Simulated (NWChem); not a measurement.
Molecule: BH4SCl; SMILES of its parts BCl.S

```xyz
7

B      0.9567     0.1633     0.0000
H      1.5778     0.0106    -1.0309
H      1.5778     0.0106     1.0309
Cl    -0.2108     1.5643     0.0000
S     -0.1427    -1.5547     0.0000
H     -1.0366    -1.2781     0.9786
H     -1.0366    -1.2781    -0.9786
```
Atoms are numbered in this order, from 1.

All runs: NWChem. Medium grid unless said otherwise, to which SCAN and Minnesota functionals are sensitive. The geometry was optimised at PBE0/def2-SVP.

### Question
Order these by “orbital gap (eV)”, lowest first: BLYP/def2-SVP; B3PW91/def2-SVP; LC-BLYP (range parameter 0.33 per bohr)/def2-SVP; MN15/def2-SVP; LC-wPBE (HJS exchange hole, range parameter 0.4 per bohr)/def2-SVP.

### Answer
BLYP/def2-SVP (4.76), B3PW91/def2-SVP (6.77), MN15/def2-SVP (8.60), LC-BLYP (range parameter 0.33 per bohr)/def2-SVP (11.57), LC-wPBE (HJS exchange hole, range parameter 0.4 per bohr)/def2-SVP (12.40)
